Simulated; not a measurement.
# Two structures, one formula

The two ends of one reaction step of CH₅Cl₃Si, closed shell (PBE0-D4/def2-TZVP).

A:

```
atom    x (Å)    y (Å)    z (Å)
 Si1  -0.9229  -0.0420  -0.7080
 Cl2   2.7459   1.1165  -0.4425
 Cl3   0.1925  -0.9961  -2.1401
 Cl4  -2.9064  -0.4204  -1.0718
  H5  -0.7179   1.4101  -0.8774
  H6   3.2036   2.0087   0.3525
  C7  -0.4681  -0.6739   0.9665
  H8  -1.0670  -0.1734   1.7311
  H9   0.5893  -0.4811   1.1604
 H10  -0.6489  -1.7486   1.0295
```

B:

Si1  (-0.378, 0.943, -1.878)
Cl2  (1.005, 2.016, -0.850)
Cl3  (0.321, -0.935, -2.202)
Cl4  (-2.102, 0.854, -0.810)
H5  (-0.638, 1.595, -3.169)
H6  (1.304, -0.608, 1.323)
C7  (0.359, -0.895, 1.782)
H8  (-0.253, -0.007, 1.938)
H9  (0.550, -1.377, 2.741)
H10  (-0.168, -1.587, 1.126)
(Å)

Program: an electronic-structure code. Basis: def2-TZVPP. Cores are frozen in the correlated methods. B3LYP uses VWN-RPA correlation.

(1) Which structure is lower at CCSD(T), and by how much? (An estimate is asked for; the value comes from the calculation.)

No T1 diagnostic of these runs exceeds 0.009.

Results:

(1) Computed: B, by 84.2 kJ/mol (electronic energy, against the other). By their contacts, A is a complex of CH₄Cl₂Si ([CH3][SiH]([Cl])[Cl]) + HCl and B is a complex of SiHCl₃ ([Cl][SiH]([Cl])[Cl]) + CH₄.

All methods give the same order:

```tsv
method	E(B) − E(A) (kJ/mol)
SPW92	-80.2
PBE-D4	-86.4
BLYP-D4	-88.3
r2SCAN-D4	-90.5
B97M-V	-91.5
PBE0-D4	-86.5
B3LYP-D4	-88.6
r2SCAN0-D4	-89.6
BHLYP-D4	-90.1
CAM-B3LYP-D4	-86.6
wB97X-V	-86.5
wB97M-V	-87.0
B2PLYP	-89.0
PBE-QIDH	-87.5
RPA on PBE	-82.2
HF	-91.3
MP2	-89.1
CCSD	-83.7
CCSD(T)	-84.2
```

Labels in which every atom is bracketed show which atoms are joined, not bond orders.

For scale, one of the runs: CCSD(T)/def2-TZVPP, 269 basis functions, launched by `dft run in.yaml --threads 8 --pin off --events-out ev --progress --plain --max-ram 19148MiB`. Time: 99 s of wall clock on 8 CPU threads of an Arm Neoverse V2; the host was shared. Peak host memory: 6.3 GiB.
